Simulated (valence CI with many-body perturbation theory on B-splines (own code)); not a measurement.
# E1 line list for Mt V

Level of theory: valence CI with perturbative core correlation (CI+MBPT): five valence electrons over a frozen Dirac-Fock core [Rn] 5f14, a basis of 7 s, 7 p, 8 d, 6 f, 4 g, 1 h functions for each j, with the one-electron correlation potential Σ1 (screened to all orders), the two-electron term Σ2, the three-electron term Σ3, Breit, model QED; selected single and double excitations, second order for the rest (own B-spline code, finite nucleus).

No measured spectrum was set against this ion. As an estimate, terms of the open shell hold to 2 to 4 % of their energy, and close levels can change places; different configurations can be misplaced against each other by 1,000 to 8,000 cm⁻¹. Among the levels kept, up to 2000 cm⁻¹ of a level comes from second order outside the variational space, and about a tenth of that is noise between levels of different J, which matters for small intervals.

Lines 301 to 350 of 562 in falling wavelength, among levels below 164550 cm⁻¹, chosen from the strongest by gf and those to the six lowest levels. Wavelengths and rates use the calculated energies, so an error of 2000 cm⁻¹ moves a line at 87.41 nm by 1.7 % and its rate by three times that or more. Electric multipoles are in the length gauge, E1 and E2 with the static RPA response of the core. Weak lines are less certain than strong ones. Lines between different terms over intervals too small for the method are left out, as are lines whose strength nearly cancels. Where a level lies close to another of its J and parity, the split of strength between their lines is uncertain. The highest levels of a list are the least certain.

Levels are named by their leading jj configuration (3d3/2^4 stands for four electrons in 3d with j = 3/2), which in mixed levels can hold well under half, so a name can repeat and another be missing. Letters in brackets count levels of one name in rising energy.

| λ vac (nm) | Upper | Lower | A (s⁻¹) | S (a.u.) |
| --- | --- | --- | --- | --- |
| 87.41 | (6d3/2^2 6d5/2^2 7p1/2) J=9/2 [d] | (6d3/2^3 6d5/2^2) J=7/2 [b] | 1.23e+08 | 4.04e-01 |
| 87.30 | (6d3/2 6d5/2^3 7p1/2) J=13/2 | (6d3/2^2 6d5/2^3) J=11/2 | 2.18e+08 | 1.00e+00 |
| 87.14 | (6d3/2^3 6d5/2 7p3/2) J=5/2 [a] | (6d3/2^2 6d5/2^3) J=5/2 [a] | 2.46e+08 | 4.81e-01 |
| 87.10 | (6d3/2^3 6d5/2 7p3/2) J=5/2 [d] | (6d3/2^3 6d5/2 7s) J=5/2 [b] | 3.88e+08 | 7.60e-01 |
| 87.08 | (6d3/2^2 6d5/2 7s 7p1/2) J=3/2 [d] | (6d3/2^2 6d5/2^3) J=1/2 [a] | 3.03e+08 | 3.95e-01 |
| 87.03 | (6d3/2 6d5/2^2 7s 7p1/2) J=9/2 | (6d3/2^2 6d5/2^3) J=7/2 [b] | 1.06e+08 | 3.45e-01 |
| 87.03 | (6d3/2^3 6d5/2 7p3/2) J=7/2 [d] | (6d3/2^2 6d5/2^3) J=7/2 [b] | 1.18e+08 | 3.07e-01 |
| 86.90 | (6d3/2 6d5/2^3 7p1/2) J=9/2 [b] | (6d3/2^2 6d5/2^3) J=11/2 | 1.39e+08 | 4.50e-01 |
| 86.70 | (6d3/2^3 6d5/2 7p3/2) J=11/2 | (6d3/2^2 6d5/2^3) J=11/2 | 1.55e+08 | 5.99e-01 |
| 86.61 | (6d3/2^3 7s 7p1/2) J=3/2 [b] | (6d3/2^4 7s) J=1/2 | 5.83e+08 | 7.48e-01 |
| 86.52 | (6d3/2^3 7s 7p1/2) J=1/2 | (6d3/2^4 7s) J=1/2 | 2.28e+09 | 1.46e+00 |
| 86.51 | (6d3/2 6d5/2^3 7p1/2) J=9/2 [b] | (6d3/2^3 6d5/2 7s) J=7/2 [b] | 1.94e+08 | 6.20e-01 |
| 86.48 | (6d3/2^2 6d5/2 7s 7p1/2) J=9/2 [b] | (6d3/2^3 6d5/2 7s) J=9/2 | 1.23e+09 | 3.94e+00 |
| 86.44 | (6d3/2^3 6d5/2 7p3/2) J=5/2 [b] | (6d3/2^3 6d5/2 7s) J=7/2 [b] | 3.63e+08 | 6.95e-01 |
| 86.36 | (6d3/2 6d5/2^3 7p1/2) J=5/2 [a] | (6d3/2^3 6d5/2 7s) J=3/2 [b] | 1.83e+08 | 3.48e-01 |
| 86.34 | (6d3/2^2 6d5/2^2 7p1/2) J=5/2 [b] | (6d3/2^3 6d5/2^2) J=5/2 [a] | 1.21e+09 | 2.31e+00 |
| 86.31 | (6d3/2^2 6d5/2 7s 7p1/2) J=3/2 [b] | (6d3/2^3 6d5/2^2) J=3/2 [b] | 2.79e+08 | 3.54e-01 |
| 86.31 | (6d3/2^2 6d5/2 7s 7p1/2) J=3/2 [a] | (6d3/2^3 6d5/2^2) J=3/2 [a] | 1.79e+08 | 2.28e-01 |
| 86.25 | (6d3/2^2 6d5/2 7s 7p1/2) J=7/2 [a] | (6d3/2^3 6d5/2 7s) J=5/2 [a] | 2.80e+08 | 7.09e-01 |
| 86.14 | (6d3/2 6d5/2^2 7s 7p1/2) J=7/2 | (6d3/2^2 6d5/2^3) J=9/2 [a] | 1.00e+08 | 2.54e-01 |
| 85.94 | (6d3/2^2 6d5/2^2 7p1/2) J=7/2 [f] | (6d3/2^3 6d5/2^2) J=9/2 | 9.91e+07 | 2.48e-01 |
| 85.83 | (6d3/2^2 6d5/2^2 7p1/2) J=7/2 [e] | (6d3/2^3 6d5/2^2) J=7/2 [a] | 5.06e+08 | 1.26e+00 |
| 85.74 | (6d3/2^2 6d5/2^2 7p1/2) J=5/2 [e] | (6d3/2^3 6d5/2^2) J=5/2 [b] | 4.52e+08 | 8.43e-01 |
| 85.68 | (6d3/2 6d5/2^3 7p1/2) J=7/2 [b] | (6d3/2^2 6d5/2^3) J=5/2 [a] | 4.82e+08 | 1.20e+00 |
| 85.67 | (6d3/2 6d5/2^3 7p1/2) J=5/2 [b] | (6d3/2^3 6d5/2 7s) J=3/2 [b] | 3.01e+08 | 5.61e-01 |
| 85.51 | (6d3/2^3 6d5/2 7p3/2) J=7/2 [b] | (6d3/2^3 6d5/2 7s) J=7/2 [b] | 1.43e+08 | 3.53e-01 |
| 85.34 | (6d3/2^3 6d5/2 7p3/2) J=3/2 [c] | (6d3/2^2 6d5/2^3) J=3/2 [a] | 2.72e+08 | 3.33e-01 |
| 85.33 | (6d3/2^2 6d5/2^2 7p1/2) J=9/2 [d] | (6d3/2^3 6d5/2^2) J=9/2 | 4.74e+08 | 1.45e+00 |
| 85.05 | (6d3/2^2 6d5/2^2 7p1/2) J=3/2 [c] | (6d3/2^3 6d5/2^2) J=3/2 [a] | 5.81e+08 | 7.05e-01 |
| 85.05 | (6d3/2^2 6d5/2 7s 7p1/2) J=1/2 [c] | (6d3/2^3 6d5/2 7s) J=3/2 [b] | 1.05e+09 | 6.36e-01 |
| 85.03 | (6d3/2^3 6d5/2 7p3/2) J=9/2 [b] | (6d3/2^2 6d5/2^3) J=9/2 [a] | 1.96e+08 | 5.95e-01 |
| 85.00 | (6d3/2^2 6d5/2 7s 7p1/2) J=5/2 [c] | (6d3/2^3 6d5/2^2) J=7/2 [b] | 1.62e+08 | 2.94e-01 |
| 84.98 | (6d3/2^2 6d5/2 7s 7p1/2) J=3/2 [d] | (6d3/2^3 6d5/2^2) J=3/2 [b] | 2.22e+08 | 2.69e-01 |
| 84.93 | (6d3/2^2 6d5/2 7s 7p1/2) J=1/2 [a] | (6d3/2^3 6d5/2^2) J=3/2 [a] | 1.14e+08 | 6.92e-02 |
| 84.92 | (6d3/2^3 6d5/2 7p3/2) J=5/2 [c] | (6d3/2^2 6d5/2^3) J=3/2 [a] | 5.14e+08 | 9.33e-01 |
| 84.89 | (6d3/2 6d5/2^3 7p1/2) J=3/2 [b] | (6d3/2^2 6d5/2^3) J=5/2 [b] | 2.27e+08 | 2.74e-01 |
| 84.87 | (6d3/2^2 6d5/2^2 7p1/2) J=5/2 [d] | (6d3/2^3 6d5/2^2) J=3/2 [a] | 2.19e+08 | 3.96e-01 |
| 84.80 | (6d3/2^2 6d5/2^2 7p1/2) J=5/2 [e] | (6d3/2^3 6d5/2 7s) J=3/2 [a] | 3.06e+08 | 5.52e-01 |
| 84.56 | (6d3/2^2 6d5/2^2 7p1/2) J=7/2 [f] | (6d3/2^3 6d5/2^2) J=5/2 [b] | 3.08e+08 | 7.35e-01 |
| 84.55 | (6d3/2^2 6d5/2 7s 7p1/2) J=5/2 [b] | (6d3/2^3 6d5/2^2) J=5/2 [b] | 1.69e+08 | 3.03e-01 |
| 84.49 | (6d3/2 6d5/2^3 7p1/2) J=9/2 [a] | (6d3/2^3 6d5/2 7s) J=9/2 | 2.10e+08 | 6.25e-01 |
| 84.45 | (6d3/2^3 7s 7p1/2) J=5/2 | (6d3/2^4 6d5/2) J=5/2 | 8.20e+07 | 1.46e-01 |
| 84.43 | (6d3/2 6d5/2^3 7p1/2) J=5/2 [b] | (6d3/2^2 6d5/2^3) J=5/2 [b] | 8.78e+08 | 1.56e+00 |
| 84.42 | (6d3/2^2 6d5/2^2 7p1/2) J=3/2 [b] | (6d3/2^4 7s) J=1/2 | 1.93e+08 | 2.29e-01 |
| 84.33 | (6d3/2^2 6d5/2 7s 7p1/2) J=7/2 [b] | (6d3/2^2 6d5/2^3) J=5/2 [a] | 2.24e+08 | 5.31e-01 |
| 84.31 | (6d3/2^2 6d5/2^2 7p1/2) J=5/2 [c] | (6d3/2^3 6d5/2^2) J=5/2 [a] | 1.77e+08 | 3.13e-01 |
| 84.08 | (6d3/2^3 6d5/2 7p3/2) J=3/2 [d] | (6d3/2^3 6d5/2 7s) J=3/2 [b] | 5.08e+08 | 5.96e-01 |
| 83.94 | (6d3/2^2 6d5/2^2 7p1/2) J=3/2 [a] | (6d3/2^4 6d5/2) J=5/2 | 4.45e+07 | 5.20e-02 |
| 83.92 | (6d3/2^2 6d5/2 7s 7p1/2) J=7/2 [b] | (6d3/2^3 6d5/2 7s) J=9/2 | 1.15e+08 | 2.68e-01 |
| 83.84 | (6d3/2 6d5/2^3 7p1/2) J=7/2 [a] | (6d3/2^3 6d5/2^2) J=7/2 [b] | 1.64e+08 | 3.82e-01 |

Timing: the run behind this took 15 min (wall time) on one thread of Arm Neoverse V1. The host was shared with other jobs.
